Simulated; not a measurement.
Consider the formal loss of a carbene: `C[CH2][GaH][CH3]` → `[CH2]` (triplet) + `[CH3][GaH][CH3]`.

Program: an electronic-structure code. Geometries: PBE0-D4/def2-TZVP. ΔE: electronic, gas phase. CCSD(T)/CBS adds triple-zeta CCSD(T) − MP2 to the extrapolated MP2 energy (def2 sets, frozen cores). This one scheme is used for every species. Functionals use def2-TZVPP. HSE06 is defined as in plane-wave codes. Triplets are unrestricted, without spin–orbit coupling. For Ga outer-core shells are correlated without core-valence functions, which leaves a few kJ/mol of doubt a bond. Scalar relativity is left out up to krypton. Each species was taken in one conformer, which may not be the lowest.

`C[CH2][GaH][CH3]`:

Z-matrix (Å, degrees):
```
C
C 1 1.524
H 1 1.094 2 111.7
H 1 1.095 2 112.1 3 120.3
H 1 1.094 2 111.7 3 -119.5
Ga 2 1.979 1 115.8 3 59.7
H 2 1.097 1 110.8 3 -178.1
H 2 1.097 1 110.8 3 -62.5
C 6 1.972 2 121.8 1 -0.1
H 6 1.581 2 119.2 1 179.9
H 9 1.094 6 110.1 2 -121.1
H 9 1.094 6 110.1 2 121.7
H 9 1.091 6 112.8 2 0.3
```

`[CH2]` (triplet):

Cartesian coordinates in Å:
```
C -0.086 0.044 -0.258
H -0.541 -0.827 0.188
H 0.627 0.783 0.071
```

`[CH3][GaH][CH3]`:

Z-matrix (Å, degrees):
```
C
Ga 1 1.971
H 1 1.091 2 112.5
H 1 1.096 2 109.0 3 119.1
H 1 1.092 2 111.5 3 -123.0
C 2 1.971 1 120.1 3 157.3
H 2 1.579 1 120.0 3 -22.6
H 6 1.092 2 111.5 1 33.7
H 6 1.096 2 109.0 1 -84.2
H 6 1.091 2 112.5 1 156.7
```

CCSD(T)/CBS gives +101.1 kcal/mol.

(1) Another level gave +98.9 kcal/mol. Which?
A. ωB97X-V/def2-TZVPP
B. LC-ωPBE/def2-TZVPP
C. HSE06/def2-TZVPP
D. ωB97M-V/def2-TZVPP

Largest T1 diagnostic among the species: 0.011.

Results:

(1) C. HSE06 98.9, ωB97X-V 103.2, ωB97M-V 101.1, LC-ωPBE 97.8 kcal/mol.

At CCSD(T), def2-SVP lies −3.8 kcal/mol from the extrapolated value and def2-TZVPP −2.9 kcal/mol. From BLYP to BHLYP (50 % exact exchange), in def2-TZVPP and without D4, ΔE moves by −1.3 kcal/mol.

CCSD(T)/CBS has its own doubt, a few kJ/mol and more with outer-core shells, so smaller differences from it don't rank the levels.

Wall-clock times of runs on species here (3 to 13 atoms): LC-wPBE/def2-TZVPP single point, 0.55 s on 2 threads; CCSD(T)/def2-SVP single point (3 runs), 0.46 to 7 s each on 2 to 4 threads; B97M-V/def2-TZVPP single point (3 runs), 1.1 to 8.5 s each on 2 to 4 threads; wB97M-V/def2-TZVPP single point (3 runs), 1.6 to 11 s each on 2 to 4 threads; CCSD(T)/def2-TZVPP single point (3 runs), 1 s to 3.1 min each on 2 to 4 threads; PBE0-D4/def2-TZVP vibrational analysis (3 runs), 1.9 s to 2.6 min each on 2 to 4 threads. The processor was AMD EPYC 7R13 (where recorded). Some hosts were shared with other jobs. The program was a development build.
